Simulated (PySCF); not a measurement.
One molecule, one basis, several functionals.

C3H4F2Si.
Geometry (PBE0-D3(BJ)/def2-SVP, Å), atoms numbered from 1 in this order:
```xyz
10
C3H4F2Si angstrom
F      1.833   -2.251    0.908
C      1.793   -1.350   -0.119
C      0.626   -0.480   -0.032
C     -0.343    0.255    0.027
Si    -1.795    1.356    0.122
F     -1.818    2.285   -1.209
H      2.711   -0.737   -0.096
H      1.774   -1.897   -1.078
H     -3.045    0.554    0.149
H     -1.685    2.246    1.306
```

PySCF, def2-SVPD basis, density fitting, gas phase, PBE0-D3(BJ)/def2-SVP geometry; singlet excitations by full TDDFT with frozen cores, triplets by Tamm–Dancoff TDDFT and ionisation energies by ΔSCF, from the lowest of the holes tried. One functional is left out:

```csv
functional,exact exchange (%),HOMO energy (eV),LUMO energy (eV),lowest singlet excitation (eV),lowest triplet excitation (eV),dipole moment (D),mean polarisability (au),vertical ionisation energy (eV)
LDA,0,-7.24,-2.50,4.83,4.59,0.756,67.1,10.21
PBE,0,-7.11,-2.24,4.93,4.58,0.776,66.2,10.08
PBE0,25,-8.35,-1.31,5.20,4.61,0.759,63.0,10.45
BHandHLYP,50,-9.45,-0.30,5.26,4.62,0.704,60.7,10.52
```

**Question.** Predict the row of B3LYP (20 % exact exchange) by straight lines through the other rows, and check it.

**Answer.** 
```
                       property   line  computed  computed − line  PBE0 (25 %), for comparison
               HOMO energy (eV)  -8.09     -8.12            -0.03                        -8.35
               LUMO energy (eV)  -1.54     -1.51            +0.03                        -1.31
 lowest singlet excitation (eV)   5.07      5.15            +0.08                         5.20
 lowest triplet excitation (eV)   4.60      4.69            +0.09                         4.61
              dipole moment (D)  0.747     0.717           -0.030                        0.759
       mean polarisability (au)   64.1      63.6             -0.5                         63.0
vertical ionisation energy (eV)  10.32     10.44            +0.12                        10.45
```

**Question.** Which of these properties follows the share of exact exchange most closely, and which least?

**Answer.** Most closely the HOMO energy, least the dipole moment; the correlations over the tabulated rows are HOMO energy -0.999, LUMO energy 0.994, mean polarisability -0.986, lowest triplet excitation 0.953, lowest singlet excitation 0.931, vertical ionisation energy 0.924, dipole moment -0.887. The HOMO energy moves by -0.456 eV for every 10 %. Functionals with the same share still differ in their other parts: at 0 % LDA and PBE differ by 0.13 eV in it.

Wall time of the runs with 10 atoms in the input: TDDFT BHandHLYP/def2-SVPD, 68 s; TDDFT LDA/def2-SVPD, 78 s; TDDFT PBE0/def2-SVPD, 88 s; TDDFT B3LYP/def2-SVPD, 94 s; TDDFT PBE/def2-SVPD, 1.8 min. They ran on one thread of Arm Neoverse N1. Each time covers all that its run computed. The hosts were shared, so the times are rough.
